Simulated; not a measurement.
The numbers below are computed, except where a source is named.
Coulomb parameter of the 4f shell of neutral thulium in the model configuration [Xe] 4f11.5 5d1.5 6s2, as a second difference U = [E(n + 0.25) + E(n - 0.25) - 2 E(n)] / (0.25)^2 with all orbitals relaxed. "Bare": the charge of the atom changes with n. "Screened": the 5d shell takes up the change at fixed total charge, which measures U(4f,4f) + U(5d,5d) - 2 U(4f,5d). Code: a radial shooting solver on a logarithmic mesh with Libxc functionals. Model: scalar-relativistic Kohn-Sham, PBEsol, spin-unpolarised, spherical densities, point nucleus. Estimate both.

Answer. U(bare) = 14.590 eV, U(screened by 5d) = 5.947 eV, against the Slater integral F0(4f,4f) = 34.439 eV with frozen orbitals. The step up makes a negative ion, whose loosely bound charge lowers the bare value.

Time and hardware: 5 timed runs behind this took 0.17 to 0.2 s of wall time each (median 0.17 s), on one thread (processor not recorded).
